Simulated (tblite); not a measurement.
C₃H₅ClF₂Si.
Z-matrix (Å and degrees, GFN2-xTB geometry), rows numbered from 1:
```
F 
C   1  1.3818
C   2  1.5388  1  112.45
C   3  1.5387  2   99.78  1  -132.11
F   4  1.3819  3  112.58  2   132.16
Si  4  1.9435  3   91.91  2    11.57
Cl  6  1.9847  2  116.05  1    14.13
H   2  1.0935  1  105.36  3   123.58
H   3  1.0897  2  109.56  1   -17.19
H   3  1.0879  2  114.39  1   105.29
H   4  1.0932  3  112.96  2  -108.69
H   6  1.4561  2  115.46  1  -123.02
```

Level: GFN2-xTB in tblite, geometry and Hessian alike; calculated harmonic values, unscaled, isolated species. Errors from tens to a few hundred cm⁻¹ against measured bands are possible. Modes of hydrogen on silicon can be 10 to 20 % off. One conformer, not necessarily the lowest.

Harmonic wavenumbers (cm⁻¹): 51.3, 85.3, 98.4, 305.5, 308.9, 371.1, 414.6, 481.1, 546.5, 558.4, 587.7, 631.1, 712.3, 871.6, 962.8, 1037.0, 1047.3, 1077.8, 1087.3, 1182.2, 1185.7, 1253.7, 1294.5, 1298.3, 1455.5, 2310.2, 2935.8, 2939.6, 3015.3, 3020.6.

A = 1914, B = 1661, C = 1088 MHz; mass 141.982 u (most abundant isotopes); point group Cs, symmetry number 1.

Question: Zero-point energy?

Answer: Half the sum of the wavenumbers: 16564 cm⁻¹ = 47.36 kcal/mol.

Question: What is S at 350 K and 1 bar for an ideal gas of classical rigid rotors and harmonic oscillators?

Answer: Translation 41.59, rotation 29.40, vibration 24.22: S = 95.2 cal/(mol K).

Question: And Cp and H(350 K) − H(0)?

Answer: Cp = 33.21 cal/(mol K), of which vibrations give 25.26 (their classical limit is 30 R = 59.6); H(350 K) − H(0) = 7.22 kcal/mol without the zero-point energy, 4.43 from vibrations.

Question: What must be added to the electronic energy to get the Gibbs energy at 350 K and 1 bar?

Answer: ZPE + [H(350 K) − H(0)] − T·S = 47.36 + 7.22 − 33.32 = 21.26 kcal/mol.

Question: Which modes carry the vibrational entropy at 350 K?

Answer: 51.3 cm⁻¹: 5.08; 85.3 cm⁻¹: 4.08; 98.4 cm⁻¹: 3.80; 305.5 cm⁻¹: 1.66; 308.9 cm⁻¹: 1.64; 371.1 cm⁻¹: 1.33 cal/(mol K); the other 24 give 6.63 together.

Hindered rotation and anharmonicity are outside this model. Other conformers, if any are populated, would add a mixing term that is left out.

Time and hardware: the GFN2-xTB harmonic vibrations run behind this (12 atoms in its input) took 0.33 s of wall time on one thread of Arm Neoverse V2. The host was shared with other jobs.
